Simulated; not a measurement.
K+, 18 electrons, occupied as [Ar].

All-electron calculation, Dirac Kohn-Sham, PBE, spin-unpolarised, spherical densities, finite nucleus; Fermi nuclear charge, rms radius 3.4349 fm. Program: a radial shooting solver on a logarithmic mesh with Libxc functionals.

Energy parts (eV):
part                      energy
total                 -16379.365
kinetic                16493.062
electron-nucleus      -38888.167
Hartree                 6920.769
exchange-correlation    -905.028

Orbitals (lengths in bohr, moments of r in powers of bohr; <r^-3> diverges for s and p1/2):
| orbital | occ. | eigenvalue (eV) | <r^-3> | <r^4> | <r^2> | <1/r> | small-component weight |
|---|---|---|---|---|---|---|---|
| 1s1/2 | 2 | -3527.961 | - | 0.0002014 | 0.008837 | 18.72 | 4.60e-03 |
| 2s1/2 | 2 | -359.5101 | - | 0.05661 | 0.1781 | 3.806 | 7.56e-04 |
| 2p1/2 | 2 | -288.1523 | - | 0.04799 | 0.1511 | 3.726 | 7.34e-04 |
| 2p3/2 | 4 | -285.2601 | 152.9 | 0.04917 | 0.1530 | 3.691 | 7.28e-04 |
| 3s1/2 | 2 | -41.4486 | - | 5.714 | 1.857 | 1.100 | 1.36e-04 |
| 3p1/2 | 2 | -25.0612 | - | 10.43 | 2.395 | 0.9637 | 1.09e-04 |
| 3p3/2 | 4 | -24.7926 | 14.30 | 10.68 | 2.423 | 0.9568 | 1.08e-04 |

The highest occupied level is 3p3/2 at -24.793 eV. The electron density at the nucleus is 5191 e/bohr^3. Summed over all electrons, <r^2> = 19.49 bohr^2, which gives a Langevin (diamagnetic) susceptibility term of -15.4 x 10^-6 cm^3/mol. For comparison, the ionisation energy in NIST's Atomic Spectra Database is 31.625 eV (measured). In exact Kohn-Sham theory the highest level is minus the ionisation energy, but local and semilocal functionals leave it too shallow, through self-interaction and a potential that decays too fast; potentials with the right tail come closer.

Timing: the run behind this needed 0.08 s of wall time on one thread (processor not recorded).
